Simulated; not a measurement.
Reactions of H$_{8}$OSSi$_{3}$, SMILES `[SiH3][SiH2]O[SiH2]S`.

Computed with an electronic-structure code on PBE0-D4/def2-TZVP structures; ΔE is electronic, products minus reactants. CCSD(T)/CBS is the MP2 limit (def2-TZVPP, def2-QZVPP) plus CCSD(T) − MP2 in def2-TZVPP, frozen cores. This one scheme is used for every species. DFT in def2-TZVPP. B3LYP here is the variant with VWN-RPA as its local correlation; programs differ in this. For Mg, Se outer-core shells are correlated without core-valence functions, which leaves a few kJ/mol of doubt a bond. Scalar relativity is left out up to krypton. Each species was taken in one conformer, which may not be the lowest.

```json
{"reaction": "`[SiH3][SiH2]O[SiH2]S` → `O[SiH2]S[SiH2][SiH3]`", "MP2/CBS(def2) (kJ/mol)": "30", "ωB97X-V (kJ/mol)": "38", "B3LYP-D4 (kJ/mol)": "41", "PBE0-D4 (kJ/mol)": "26", "CCSD(T)/CBS(def2) (kJ/mol)": "35"}
{"reaction": "`[SiH3][SiH2]O[SiH2]S` + H₂O → `O[SiH2]O[SiH2]S` + SiH₄", "MP2/CBS(def2) (kJ/mol)": "-125", "ωB97X-V (kJ/mol)": "-120", "B3LYP-D4 (kJ/mol)": "-119", "PBE0-D4 (kJ/mol)": "-104", "CCSD(T)/CBS(def2) (kJ/mol)": "-118"}
{"reaction": "`[SiH3][SiH2]O[SiH2]S` + `C[O][Mg][OH]` → `C[O][Mg][O][SiH3]` + `[SiH3]O[SiH2]S`", "MP2/CBS(def2) (kJ/mol)": "-137", "ωB97X-V (kJ/mol)": "-123", "B3LYP-D4 (kJ/mol)": "-122", "PBE0-D4 (kJ/mol)": "-107", "CCSD(T)/CBS(def2) (kJ/mol)": "-130"}
{"reaction": "`[SiH3][SiH2]O[SiH2]S` → `[SiH3]O[SiH2]S` + `[SiH2]`", "MP2/CBS(def2) (kJ/mol)": "244", "ωB97X-V (kJ/mol)": "243", "B3LYP-D4 (kJ/mol)": "230", "PBE0-D4 (kJ/mol)": "253", "CCSD(T)/CBS(def2) (kJ/mol)": "231"}
{"reaction": "`[SiH3][SiH2]O[SiH2]S` + `B[SeH]` → `B[Se][SiH2][SiH3]` + `O[SiH2]S`", "MP2/CBS(def2) (kJ/mol)": "31", "ωB97X-V (kJ/mol)": "41", "B3LYP-D4 (kJ/mol)": "44", "PBE0-D4 (kJ/mol)": "29", "CCSD(T)/CBS(def2) (kJ/mol)": "36"}
{"reaction": "`[SiH3][SiH2]O[SiH2]S` + `O=CO` → `O=CO[SiH2][SiH3]` + `O[SiH2]S`", "MP2/CBS(def2) (kJ/mol)": "19", "ωB97X-V (kJ/mol)": "20", "B3LYP-D4 (kJ/mol)": "24", "PBE0-D4 (kJ/mol)": "23", "CCSD(T)/CBS(def2) (kJ/mol)": "20"}
{"reaction": "`[SiH3][SiH2]O[SiH2]S` + H₂ → `[SiH3]O[SiH2]S` + SiH₄", "MP2/CBS(def2) (kJ/mol)": "-25", "ωB97X-V (kJ/mol)": "-26", "B3LYP-D4 (kJ/mol)": "-23", "PBE0-D4 (kJ/mol)": "-15", "CCSD(T)/CBS(def2) (kJ/mol)": "-25"}
{"reaction": "`[SiH3][SiH2]O[SiH2]S` + H₂O → `O[SiH2]O[SiH2][SiH3]` + H₂S", "MP2/CBS(def2) (kJ/mol)": "-36", "ωB97X-V (kJ/mol)": "-44", "B3LYP-D4 (kJ/mol)": "-43", "PBE0-D4 (kJ/mol)": "-33", "CCSD(T)/CBS(def2) (kJ/mol)": "-40"}
```

Largest T1 diagnostic: 0.016, for `O=CO`.

Wall times of runs on species here (2 to 13 atoms): PBE0-D4/def2-TZVPP single point (17 runs), 0.05 to 6.5 s each on 2 to 4 threads; B3LYP-D4/def2-TZVPP single point (17 runs), 0.1 to 10 s each on 2 to 4 threads; CCSD(T)/def2-QZVPP single point (8 runs), 0.15 s to 8 min each on 2 threads, plus one NVIDIA H100 GPU for one of the runs; MP2/def2-QZVPP single point (9 runs), 19 to 39 s each on 2 to 4 threads; CCSD(T)/def2-TZVPP single point (17 runs), 0.1 s to 16 min each on 2 to 4 threads, plus one NVIDIA H100 GPU for one of the runs; PBE0-D4/def2-TZVP vibrational analysis (14 runs), 0.15 s to 5.7 min each on 2 to 4 threads. They ran on various AMD EPYC, Arm Neoverse and Intel Xeon processors (where recorded). Some hosts and some GPUs were shared with other jobs. The program was a development build.
